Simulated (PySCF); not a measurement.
The aim was a calculation of C4H10AlN, singlet, geometry from GFN2-xTB (such geometries of metal compounds can be far from the true shape) with CASSCF(8,7)/STO-3G in PySCF.

PySCF was given this input:
```python
from pyscf import gto, scf, mcscf
import numpy

mol = gto.Mole()
mol.atom = '''
    Al   -0.016589    0.052258    0.433732
    C     0.390777    0.488654   -1.488348
    C     0.942890    1.909675   -1.670979
    H    -0.506881    0.377734   -2.112548
    H     1.114044   -0.224496   -1.907933
    H     1.863685    2.040100   -1.103839
    H     0.225716    2.649178   -1.316884
    H     1.158504    2.121900   -2.719537
    C    -0.818303   -1.703148    0.894285
    C    -1.083360   -2.601941   -0.052255
    H    -1.060565   -1.978862    1.922923
    H    -1.519507   -3.574142    0.146531
    H    -0.869051   -2.396576   -1.092828
    N     0.332178    1.219816    1.729513
    H     0.729593    2.145668    1.627254
    H     0.162852    1.062002    2.715546
'''
mol.basis = 'sto-3g'
mol.charge = 0
mol.spin = 0
mol.verbose = 4
mol.build()

mf = scf.RHF(mol)
mf.kernel()
mc = mcscf.CASSCF(mf, 8, 7)
mc.fix_spin_(ss=0.0)
mc.kernel()
occ = numpy.linalg.eigvalsh(mc.fcisolver.make_rdm1(mc.ci, mc.ncas, mc.nelecas))[::-1]
ss = mc.fcisolver.spin_square(mc.ci, mc.ncas, mc.nelecas)[0]
print('natural occupations', occ.round(4), ' <S^2>', round(ss, 4))
```

The log (banner, timings and long lists left out):

```
initial guess = minao
damping factor = 0
level_shift factor = 0
DIIS = <class 'pyscf.scf.diis.CDIIS'>
diis_start_cycle = 1
diis_space = 8
diis_damp = 0
SCF conv_tol = 1e-09
SCF conv_tol_grad = None
SCF max_cycles = 50
direct_scf = True
direct_scf_tol = 1e-13
Set gradient conv threshold to 3.16228e-05
Initial guess from minao.
init E= -448.614586219835
  HOMO = -0.246583930639161  LUMO = 0.105799841026458  gap/eV = 9.58885
cycle= 1 E= -448.144143144456  delta_E= 0.47  |g|= 0.443  |ddm|= 4.69
  HOMO = -0.176197217474797  LUMO = 0.316418095387892  gap/eV = 13.40475
cycle= 2 E= -448.214169257037  delta_E= -0.07  |g|= 0.127  |ddm|= 0.797
  HOMO = -0.286598764487149  LUMO = 0.303054596790729  gap/eV = 16.04529
cycle= 3 E= -448.219857509233  delta_E= -0.00569  |g|= 0.0327  |ddm|= 0.202
  HOMO = -0.286360235581322  LUMO = 0.298727624574364  gap/eV = 15.92105
cycle= 4 E= -448.220346874392  delta_E= -0.000489  |g|= 0.0112  |ddm|= 0.0698
  HOMO = -0.284823023755663  LUMO = 0.298797547014885  gap/eV = 15.88112
cycle= 5 E= -448.220383991797  delta_E= -3.71e-05  |g|= 0.00174  |ddm|= 0.0154
  HOMO = -0.284730662579462  LUMO = 0.299382146450736  gap/eV = 15.89452
cycle= 6 E= -448.220386516442  delta_E= -2.52e-06  |g|= 0.000849  |ddm|= 0.0043
  HOMO = -0.28483003452637  LUMO = 0.299282728912139  gap/eV = 15.89452
cycle= 7 E= -448.220386961724  delta_E= -4.45e-07  |g|= 0.000154  |ddm|= 0.00225
  HOMO = -0.28485922139295  LUMO = 0.299268303140713  gap/eV = 15.89492
cycle= 8 E= -448.220386976807  delta_E= -1.51e-08  |g|= 4.15e-05  |ddm|= 0.000394
  HOMO = -0.28485398153782  LUMO = 0.299272093695642  gap/eV = 15.89488
cycle= 9 E= -448.220386977828  delta_E= -1.02e-09  |g|= 9.87e-06  |ddm|= 9.56e-05
  HOMO = -0.28485301935523  LUMO = 0.299273062428112  gap/eV = 15.89488
cycle= 10 E= -448.220386977917  delta_E= -8.98e-11  |g|= 1.75e-06  |ddm|= 3.29e-05
  HOMO = -0.284852686372624  LUMO = 0.299273348067217  gap/eV = 15.89488
Extra cycle  E= -448.220386977919  delta_E= -1.82e-12  |g|= 7.24e-07  |ddm|= 3.69e-06
converged SCF energy = -448.220386977919
Traceback (most recent call last):
  File "input.py", line 33, in <module>
  File "site-packages/pyscf/mcscf/mc1step.py", line 870, in kernel
  File "site-packages/pyscf/mcscf/casci.py", line 875, in check_sanity
  File "site-packages/pyscf/mcscf/casci.py", line 825, in ncore
AssertionError
```

Task: Find the mistake and give the fix.

Result: The numbers of orbitals and electrons are swapped; PySCF takes orbitals first. The run stops with an error: `AssertionError`. Mend: CASSCF(mf, 7, 8).
```diff
 mf.kernel()
-mc = mcscf.CASSCF(mf, 8, 7)
+mc = mcscf.CASSCF(mf, 7, 8)
 mc.fix_spin_(ss=0.0)
```
The mended run converges to -448.28962 Eh.
